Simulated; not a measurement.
Reactions of BH$_{2}$I, SMILES `BI`.

Computed with an electronic-structure code on PBE0-D4/def2-TZVP structures; ΔE is electronic, products minus reactants. CCSD(T)/CBS is the MP2 limit (def2-TZVPP, def2-QZVPP) plus CCSD(T) − MP2 in def2-TZVPP, frozen cores. This one scheme is used for every species, atoms too. Double bonds are as drawn, so ΔE can hold a change between cis and trans. DFT in def2-TZVPP. No spin–orbit coupling; open shells (•) take unrestricted orbitals. Spin–orbit coupling would lower the free atoms: a little for B; strongly for I. def2 core potentials past Kr. Bonds to Ga, Ge, I are less sure, by a few kJ/mol each and by 10 to 20 or more in all where they break to atoms, as the def2 sets lack core-valence functions. Scalar relativity is left out up to krypton. One conformer a species, not always the lowest.

```json
{"reaction": "`BI` + `OCO` → `BOCO` + HI", "CCSD(T)/CBS(def2) (kcal/mol)": "?"}
{"reaction": "`BI` + `C=N[SiH2]NC` → `C=NBI` + `CN[SiH3]`", "CCSD(T)/CBS(def2) (kcal/mol)": "?"}
{"reaction": "`BI` + `C[SiH](F)[SiH2]O` → `B[SiH2][SiH](C)F` + `OI`", "CCSD(T)/CBS(def2) (kcal/mol)": "?"}
{"reaction": "`BI` → B• + 2 H• + I•", "CCSD(T)/CBS(def2) (kcal/mol)": "267.6"}
{"reaction": "`BI` + `C/C(F)=C/CF` → `BC/C=C(/C)F` + `FI`", "CCSD(T)/CBS(def2) (kcal/mol)": "33.2"}
{"reaction": "`BI` + `[CH3][GaH][CH2]F` → `FCBI` + `[CH3][GaH2]`", "CCSD(T)/CBS(def2) (kcal/mol)": "-5.6"}
{"reaction": "`BI` + `CBNC` → `BN(C)BC` + HI", "CCSD(T)/CBS(def2) (kcal/mol)": "-6.5"}
{"reaction": "`BI` → `[BH2]`• + I•", "CCSD(T)/CBS(def2) (kcal/mol)": "98.2"}
{"reaction": "`BI` + `C[SiH](F)CO` → `BC[SiH](C)F` + `OI`", "CCSD(T)/CBS(def2) (kcal/mol)": "19.9"}
{"reaction": "`BI` + `[SH][GeH3]` → `B[S][GeH3]` + HI", "CCSD(T)/CBS(def2) (kcal/mol)": "-5.1"}
```

(1) Fill in the missing values. (Best estimate.)

Largest T1 diagnostic: 0.014, for B•.

Answers

(1) Computed: `BI` + `OCO` → `BOCO` + HI: -15.1 kcal/mol; `BI` + `C=N[SiH2]NC` → `C=NBI` + `CN[SiH3]`: -13.4 kcal/mol; `BI` + `C[SiH](F)[SiH2]O` → `B[SiH2][SiH](C)F` + `OI`: +74.4 kcal/mol.

Wall times of runs on species here (2 to 14 atoms): PBE0-D4/def2-TZVPP single point (23 runs), 0.35 to 9.1 s each; PBE0-D4/def2-TZVP relaxation (23 runs), 2 s to 1.9 min each; MP2/def2-QZVPP single point (17 runs), 7.5 to 74 s each; PBE0-D4/def2-TZVP vibrational analysis (16 runs), 1.7 s to 11 min each. They ran on 2 to 4 threads of various AMD EPYC, Arm Neoverse and Intel Xeon processors (where recorded). Some hosts were shared, and the program was a development build.
